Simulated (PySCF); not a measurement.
Choosing a basis for TDDFT

C₃H₇ClSi.
SMILES: `C[Si]1(Cl)CC1`

TDDFT with PBE0 (PySCF), vertical singlets, core orbitals frozen in the response, spherical d and f functions. Geometry: PBE0-D3(BJ)/def2-SVP; no solvent, vibrations or thermal averaging.

```
      basis  functions  diffuse  S1 (eV)  S2 (eV)  S3 (eV)  S4 (eV)  S5 (eV)  LUMO (eV)  α (au)
     6-31G*         92       no     6.19     7.20     7.31     7.78     7.99       0.92    60.9
    6-31+G*        112      yes     5.61     6.20     6.44     6.45     6.67      -0.13    69.1
   def2-SVP        113       no     6.34     6.98     7.38     7.62     7.88       1.01    61.9
  def2-SVPD        167      yes     5.86     6.39     6.92     7.00     7.27       0.20    75.1
aug-cc-pVDZ        186      yes     5.54     6.10     6.29     6.30     6.40      -0.25    76.4
  def2-TZVP        209       no     6.04     6.67     6.93     7.13     7.57       0.61    71.6
 def2-TZVPD        263      yes     5.65     6.19     6.55     6.60     6.77      -0.04    76.6
```

**Question.** Compare the sets with the largest diffuse one.

**Answer.** States are compared by their number. Against the largest diffuse basis here (def2-TZVPD, itself not a converged limit), sets without diffuse functions differ by up to 0.68 eV in S1 and 1.22 eV in S5; the smaller diffuse sets differ by up to 0.21 and 0.50 eV. State by state, the largest deviation of a set without diffuse functions is S1 0.68, S2 1.00, S3 0.83, S4 1.18, S5 1.22 eV. The same number needn't mean the same state in each row. Against def2-TZVPD the polarisability deviates by -20% in 6-31G*, -10% in 6-31+G*, -19% in def2-SVP, -2% in def2-SVPD, 0% in aug-cc-pVDZ, -7% in def2-TZVP. A single + in a Pople set puts diffuse functions on heavy atoms only.

Without π bonds the low states are Rydberg-like; a valence basis with one diffuse set may place them up to an eV too high.

Wall time of the runs with 12 atoms in the input: TDDFT PBE0/6-31G*, 7.8 s; TDDFT PBE0/def2-SVP, 10 s; TDDFT PBE0/6-31+G*, 11 s; TDDFT PBE0/aug-cc-pVDZ, 21 s; TDDFT PBE0/def2-TZVP, 25 s; TDDFT PBE0/def2-SVPD, 30 s; TDDFT PBE0/def2-TZVPD, 36 s. They ran on one thread of Arm Neoverse V1. Each time covers all that its run computed. The hosts were shared, so the times are rough.
